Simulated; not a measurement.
Results of a calculation; reference values are marked as such.
Re II, configuration [Xe] 4f14 5d4 6s1 6p1 (not the ground configuration).

Level of theory: non-relativistic Kohn-Sham, exchange-only LDA, spin-unpolarised, spherical densities, point nucleus; relativity is left out, which matters for an element this heavy (a radial shooting solver on a logarithmic mesh with Libxc functionals).

Energy parts (hartree):
total: -15771.9483
kinetic: 15771.9483
electron-nucleus: -37547.5219
Hartree: 6301.0250
exchange: -297.3997

Orbitals (lengths in bohr, moments of r in powers of bohr; <r^-3> diverges for s and p1/2; r(max) is where P^2 peaks):
\begin{tabular}{lrrrrrr}
orbital & occ. & eigenvalue (hartree) & <r^4> & <r> & <r^-3> & r(max) \\ \hline
1s & 2 & -2408.010 & 7.502e-07 & 0.02021 & - & 0.01341 \\
2s & 2 & -397.4573 & 0.0001220 & 0.08531 & - & 0.07301 \\
2p & 6 & -381.3501 & 0.00007666 & 0.07213 & 14790 & 0.05665 \\
3s & 2 & -91.52986 & 0.004241 & 0.2165 & - & 0.2004 \\
3p & 6 & -84.01457 & 0.003775 & 0.2065 & 3174 & 0.1887 \\
3d & 10 & -69.95594 & 0.002555 & 0.1809 & 561.0 & 0.1486 \\
4s & 2 & -18.84045 & 0.09897 & 0.4817 & - & 0.4501 \\
4p & 6 & -15.68177 & 0.1088 & 0.4880 & 728.4 & 0.4504 \\
4d & 10 & -9.90363 & 0.1370 & 0.5027 & 111.8 & 0.4458 \\
4f & 14 & -2.31294 & 0.3384 & 0.5637 & 21.99 & 0.4095 \\
5s & 2 & -2.95335 & 3.041 & 1.133 & - & 1.025 \\
5p & 6 & -2.01221 & 4.684 & 1.245 & 111.1 & 1.098 \\
5d & 4 & -0.60718 & 22.42 & 1.732 & 9.150 & 1.375 \\
5f & 0 & -0.03709 & 65150 & 12.95 & 0.003032 & 10.78 \\
6s & 1 & -0.44377 & 161.9 & 3.034 & - & 2.652 \\
6p & 1 & -0.27398 & 388.3 & 3.738 & 10.15 & 3.207 \\
7s & 0 & -0.11837 & 5263 & 7.330 & - & 6.708 \\
\end{tabular}

The highest occupied level is 6p at -7.455 eV. Virial ratio -V/T = 2.00000.

The run behind this took 0.11 s on one thread (processor not recorded).
